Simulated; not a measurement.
Reactions of H$_{8}$N$_{2}$Si$_{2}$ (`N[SiH2][SiH2]N`).

Calculated with an electronic-structure code (gas phase, PBE0-D4/def2-TZVP geometries, no zero-point term in ΔE). CCSD(T)/CBS is the MP2 limit (def2-TZVPP, def2-QZVPP) plus CCSD(T) − MP2 in def2-TZVPP, frozen cores. This one scheme is used for every species. DFT in def2-TZVPP. B3LYP here is the variant with VWN-RPA as its local correlation; programs differ in this. Elements past krypton have def2 core potentials. For Ge, In outer-core shells are correlated without core-valence functions, which leaves a few kJ/mol of doubt a bond. Scalar relativity is left out up to krypton. Each species was taken in one conformer, which may not be the lowest. Close contacts that the SMILES don't draw, and that count in the energies: In···N 2.39 Å in `N[SiH2][NH][InH2]`.

```
                                                                         reaction  B3LYP-D4 (kcal/mol)  CCSD(T)/CBS(def2) (kcal/mol)
    `N[SiH2][SiH2]N` + `O=CO[SiH2][SiH3]` → `N[SiH2][SiH2][SiH3]` + `N[SiH2]OC=O`                 -8.3                          -9.0
          `N[SiH2][SiH2]N` + `C=C[NH][InH2]` → `N[SiH2][NH][InH2]` + `C=C[SiH2]N`                -30.3                         -36.5
                              `N[SiH2][SiH2]N` + CH₃NH₂ → `CN[SiH2]N` + `N[SiH3]`                -16.9                         -17.5
`N[SiH2][SiH2]N` + `N=[C]([SiH3])[GeH3]` → `N=C([SiH3])[SiH2]N` + `N[SiH2][GeH3]`                 -8.5                          -8.4
                 `N[SiH2][SiH2]N` + `C[BH][AlH2]` → `N[SiH2][AlH2]` + `CB[SiH2]N`                 -2.9                          -3.2
                      `N[SiH2][SiH2]N` + `CB(C)BN` → `CB(C)[SiH2]N` + `NB[SiH2]N`                  4.6                           4.0
                                  `N[SiH2][SiH2]N` + NH₃ → `N[SiH2]N` + `N[SiH3]`                -16.3                         -17.0
                    `N[SiH2][SiH2]N` + `FC1OB1Cl` → `N[SiH2][SiH2]Cl` + `NB1OC1F`                -21.6                         -20.6
               `N[SiH2][SiH2]N` + `CB/C(F)=C\O` → `N[SiH2][SiH](N)O` + `C=C(F)BC`                -39.4                         -42.5
                    `N[SiH2][SiH2]N` + `N=CB(F)S` → `N=C[SiH2][SiH2]N` + `NB(F)S`                -15.5                         -14.9
```

Largest T1 diagnostic: 0.016, for `O=CO[SiH2][SiH3]`.

Wall times of runs on species here (4 to 15 atoms): PBE0-D4/def2-TZVPP single point (30 runs), 0.46 to 6.5 s each on 2 to 4 threads; CCSD(T)/def2-QZVPP single point (4 runs), 10 to 49 s each on 2 to 4 threads, plus one NVIDIA H100 GPU for 2 of the runs; PBE0-D4/def2-TZVP relaxation (30 runs), 2.4 s to 2.7 min each on 2 to 4 threads; CCSD(T)/def2-TZVPP single point (30 runs), 1.6 s to 13 min each on 2 to 4 threads, plus one NVIDIA H100 GPU for 2 of the runs. They ran on various AMD EPYC, Arm Neoverse and Intel Xeon processors (where recorded). Some hosts and some GPUs were shared, and the program was a development build.
